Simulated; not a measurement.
All-electron atom: Am83+ in [Ne] 3s2.

Calculated with a radial shooting solver on a logarithmic mesh with Libxc functionals: scalar-relativistic Kohn-Sham, LDA (Slater exchange, VWN5 correlation), spin-polarised, spherical densities, finite nucleus; Fermi nuclear charge, rms radius 5.9048 fm.

Energy parts (eV):
| part | energy |
|---|---|
| total | -556530.01 |
| kinetic | 703691.12 |
| electron-nucleus | -1290596.23 |
| Hartree | 35512.85 |
| exchange-correlation | -5137.75 |

Orbitals (lengths in bohr, moments of r in powers of bohr):
\begin{tabular}{lrrrr}
orbital & occ. & eigenvalue (eV) & <r^2> & <1/r> \\ \hline
1s & 2 & -133789.8 & 0.0002389 & 129.9 \\
2s & 2 & -31787.08 & 0.003472 & 31.02 \\
2p & 6 & -27601.82 & 0.003122 & 25.48 \\
3s & 2 & -12975.99 & 0.01966 & 12.34 \\
\end{tabular}

The highest occupied level is 3s at -12976.0 eV. The density falls to 0.001 e/bohr^3 at r = 0.39 bohr.

Timing: the run behind this took 0.09 s (wall time) on one thread (processor not recorded).
